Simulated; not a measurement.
Program: an electronic-structure code.

The input (input.yaml):

```yaml
crystal:
  periodic: [false, false, false]
  atoms:
    - { symbol: Sn, position_ang: [-0.109139, 0.015095, 0.15271] }
    - { symbol: Cl, position_ang: [0.493297, -0.172937, 2.423871] }
    - { symbol: Cl, position_ang: [2.053149, 0.04983, -0.764825] }
    - { symbol: Cl, position_ang: [-0.83782, 2.116323, -0.628787] }
    - { symbol: Cl, position_ang: [-0.906735, -1.91319, -0.943848] }
    - { symbol: "N", position_ang: [-2.286518, -0.019973, 1.075372] }
    - { symbol: H, position_ang: [-2.80907, -0.807886, 0.689755] }
    - { symbol: H, position_ang: [-2.769089, 0.850414, 0.847069] }
    - { symbol: H, position_ang: [-2.226775, -0.117676, 2.089983] }
basis:
  gaussian: { orbitals: def2-SVP }
hamiltonian:
  xc: pbe0
  dispersion: d4
neb:
  order_check: false
  images: 0
  f_tol: 0.03
  max_iterations: 8
  climbing: false
  final_atoms:
    - { symbol: Sn, position_ang: [-0.6290391, -0.01298309, -0.48843504] }
    - { symbol: Cl, position_ang: [-0.29841862, 1.01150453, 3.22659005] }
    - { symbol: Cl, position_ang: [1.39481101, -0.99710739, 0.03738214] }
    - { symbol: Cl, position_ang: [-0.45815132, 2.27612777, -0.76081303] }
    - { symbol: Cl, position_ang: [-1.36448057, -0.92612368, -2.50279955] }
    - { symbol: "N", position_ang: [-1.95037823, -0.38413307, 1.0212383] }
    - { symbol: H, position_ang: [-2.10493294, -1.38596426, 1.14687622] }
    - { symbol: H, position_ang: [-2.8556836, 0.05247684, 0.83883731] }
    - { symbol: H, position_ang: [-1.13242663, 0.36620235, 2.4224236] }
  initial_path:
    images:
      - { positions_ang: [[-0.109139, 0.015095, 0.15271], [0.493297, -0.172937, 2.423871], [2.053149, 0.04983, -0.764825], [-0.83782, 2.116323, -0.628787], [-0.906735, -1.91319, -0.943848], [-2.286518, -0.019973, 1.075372], [-2.80907, -0.807886, 0.689755], [-2.769089, 0.850414, 0.847069], [-2.226775, -0.117676, 2.089983]] }
      - { positions_ang: [[0.00403609, 0.01559289, 0.00797105], [-0.01641487, -0.0502317, 2.76711021], [2.28251254, 0.04016981, -0.77730474], [-1.13013703, 1.99805111, -0.75589054], [-1.12002828, -1.93401887, -0.84962273], [-2.27910157, -0.00790608, 0.74752376], [-2.99391574, -0.60495641, 0.24152999], [-2.57253281, 0.57876716, 1.58010104], [-1.57311832, -0.0354679, 1.97988197]] }
      - { positions_ang: [[-0.6290391, -0.01298309, -0.48843504], [-0.29841862, 1.01150453, 3.22659005], [1.39481101, -0.99710739, 0.03738214], [-0.45815132, 2.27612777, -0.76081303], [-1.36448057, -0.92612368, -2.50279955], [-1.95037823, -0.38413307, 1.0212383], [-2.10493294, -1.38596426, 1.14687622], [-2.8556836, 0.05247684, 0.83883731], [-1.13242663, 0.36620235, 2.4224236]] }
```

Launched with:

```bash
$ dft run input.yaml --threads 4 --pin off --max-ram 5120MiB --backend cpu --events-out ev --progress --plain --runs-dir out
```

Question: What does the program answer?

Answer: The input was rejected before any iteration.

```
Error: 2 input errors — fix all and re-run
  1. invalid value for `neb.images`: must be ≥ 1; got 0
  2. invalid value for `neb.initial_path`: its number of entries is 3 where neb.images is 0 — a listed band holds both endpoints and every movable image in path order, neb.images + 2 = 2 entries, and is never re-spaced: set neb.images to 1, or list 2 entries
```

The PBE0-D4/def2-SVP path search behind this (9 atoms in its input) lasted 0.03 s of wall time on 4 threads of Arm Neoverse V1. The host was shared, and the program was a development build.
